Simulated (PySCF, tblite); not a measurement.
C₇H₈OSSi.
Numbering: `[CH2:1]=[c:2]1[s:3][c:4]([SiH3:5])[c:6]([CH:7]=[O:8])[c:9]1=[CH2:10]` (hydrogens: H11, H12 on C1; H13, H14, H15 on Si5; H16 on C7; H17, H18 on C10)

Geometry (GFN2-xTB, Å), atoms numbered from 1 in this order:
```xyz
18
C7H8OSSi angstrom
C     -2.8074   -1.3176   -0.2758
C     -1.5622   -0.8516   -0.2448
S     -0.2379   -1.6716   -1.1193
C      0.9250   -0.5387   -0.5834
Si     2.7726   -0.5565   -1.0079
C      0.3922    0.4346    0.2173
C      1.3039    1.4123    0.7111
O      2.4956    1.3872    0.4311
C     -1.0399    0.3303    0.4536
C     -1.7838    1.1703    1.1805
H     -3.0609   -2.2029   -0.8306
H     -3.6059   -0.8271    0.2524
H      3.0825    0.5898   -1.8508
H      3.5396   -0.8587    0.1925
H      2.8610   -1.7516   -1.8760
H      0.9096    2.2040    1.3645
H     -2.8422    1.0302    1.3045
H     -1.3504    2.0240    1.6696
```

The calculation used PBE0/pcSseg-1 in PySCF (dipole) on a GFN2-xTB geometry, gas phase.

Masses are those of the commonest isotopes; rigid-rotor values at the optimised geometry. The values belong to one conformer with, in the numbering `[CH2:1]=[c:2]1[s:3][c:4]([SiH3:5])[c:6]([CH:7]=[O:8])[c:9]1=[CH2:10]`, C4–C6–C7–O8 0°.

(1) Give the principal moments of inertia and the rotational constants in MHz.

(2) Classify the top.

(3) What does the inertial defect say?

(4) Where do the levels up to J = 4 lie, in MHz?

(5) Which types of transition are allowed, and where do some lines up to J = 3 fall?

## Answers

(1) Ia = 301.80, Ib = 596.16, Ic = 891.39 u·Å²; 505379 MHz·u·Å²/I gives A = 1675, B = 847.7, C = 567.0 MHz.

(2) An asymmetric top; Ray's κ = -0.493.

(3) Not planar: Δ = Ic − Ia − Ib = -6.58 u·Å². For a rigid frame Δ = −2 Σ m c², so Σ m c² = 3.29 u·Å² lies off the ab plane: 3.27 from hydrogen and 0.02 from heavier atoms. The atom farthest from that plane is 1.28 Å away.

(4) Above 0(0,0):
J = 1: 1(0,1) 1415, 1(1,1) 2241, 1(1,0) 2522
J = 2: 2(0,2) 4184, 2(1,2) 4790, 2(1,1) 5632, 2(2,1) 8113, 2(2,0) 8173
J = 3: 3(0,3) 8203, 3(1,3) 8579, 3(1,2) 10255, 3(2,2) 12357, 3(2,1) 12642, 3(3,1) 17227, 3(3,0) 17235
J = 4: 4(0,4) 13376, 4(1,4) 13576, 4(1,3) 16327, 4(2,3) 17968, 4(2,2) 18738, 4(3,2) 22985, 4(3,1) 23042, 4(4,1) 29669, 4(4,0) 29670
Those of J = 1 are B + C, A + C and A + B.

(5) The dipole components are |μa| = 3.26 D, |μb| = 1.09 D, |μc| = 0.00 D. The squared components, which scale the intensities, stand as 1.00 : 0.11 : 0.00 (a : b : c). Some lines, for components of 0.1 D or more:

```
type  branch         J(Ka,Kc)   MHz  lower level (cm⁻¹)
   b       Q  1(1,0) ← 1(0,1)  1108               0.047
   a       R  1(0,1) ← 0(0,0)  1415               0.000
   b       Q  2(1,1) ← 2(0,2)  1449               0.140
   a       Q  3(1,2) ← 3(1,3)  1676               0.286
   b       R  2(0,2) ← 1(1,1)  1942               0.075
   b       Q  3(1,2) ← 3(0,3)  2052               0.274
   b       Q  2(2,1) ← 2(1,2)  3323               0.160
   b       R  2(1,2) ← 1(0,1)  3375               0.047
   b       R  3(0,3) ← 2(1,2)  3413               0.160
   b       R  3(1,3) ← 2(0,2)  4395               0.140
   b       Q  3(3,0) ← 3(2,1)  4594               0.422
   a       R  3(1,2) ← 2(1,1)  4623               0.188
   b       Q  3(3,1) ← 3(2,2)  4870               0.412
   b       R  3(3,1) ← 2(2,0)  9054               0.273
```

Its GFN2-xTB frequencies are all real (lowest 62 cm⁻¹). These are rigid-rotor constants of the computed structure; measured ground-state constants (B0) also hold zero-point vibration. A rigid rotor knows nothing of internal rotation, which can split or shift real lines.

The run took 42 s wall on one thread of an Intel Xeon 6975P-C, no GPU (shared host), and the process peaked at 1.1 GiB of memory. This is the PBE0/pcSseg-1 job that gave the dipole, with the shieldings it also computed.
